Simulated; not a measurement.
`[F][Al]([F])[SiH3]` + `C#C[SeH]` → `C#C[Se][SiH3]` + `[F][AlH][F]`  (cleavage of the Si–Al bond)

Program: an electronic-structure code. Geometries: PBE0-D4/def2-TZVP. ΔE: electronic, gas phase. CCSD(T)/CBS is the MP2 limit (def2-TZVPP, def2-QZVPP) plus CCSD(T) − MP2 in def2-TZVPP, frozen cores. This one scheme is used for every species. DFT in def2-TZVPP. For Se outer-core shells are correlated without core-valence functions, which leaves a few kJ/mol of doubt a bond. Scalar relativity is left out up to krypton. Each species was taken in one conformer, which may not be the lowest.

Is it downhill or uphill in electronic energy at CCSD(T)/CBS, and by how much? (Estimate.)

Computed: Downhill: ΔE = -13.4 kcal/mol.

What do these levels give: BLYP, r2SCAN0, RPA@PBE/def2-TZVPP, HF/def2-SVP, CCSD/def2-SVP, SCS-MP2/def2-QZVPP? (Estimate.)

The calculation gave: BLYP -10.2, r2SCAN0 -12.5, RPA@PBE/def2-TZVPP -11.9, HF/def2-SVP -12.1, CCSD/def2-SVP -10.3, SCS-MP2/def2-QZVPP -15.5 kcal/mol.

Largest T1 diagnostic among the species: 0.014.

From BLYP to BHLYP (50 % exact exchange), in def2-TZVPP and without D4, ΔE moves by −2.2 kcal/mol. The D4 term adds −1.3 kcal/mol with B3LYP and −0.7 kcal/mol with PBE0; it sums over pairs of atoms, weighted by their polarisabilities, and B3LYP, whose exchange is more repulsive, gets the larger term. Leaving LDA and LC-ωPBE aside and taking each functional with its dispersion term where it has one, the values, not all of them listed here, spread over 3.5 kcal/mol, from ωB97M-V to PBE-D4.

B3LYP here is the variant with VWN-RPA as its local correlation; programs differ in this.

Wall times of runs on species here (4 to 8 atoms): PBE-D4/def2-TZVPP single point (4 runs), 1.5 to 2.8 s each; LC-wPBE/def2-TZVPP single point (3 runs), 1.5 to 4.8 s each; MP2/def2-QZVPP single point (3 runs), 8 to 21 s each; PBE0-D4/def2-TZVP vibrational analysis (4 runs), 21 s to 2.3 min each. They ran on 2 threads of AMD EPYC 7B13 or Arm Neoverse V2 (where recorded). Some hosts were shared, and the program was a development build.
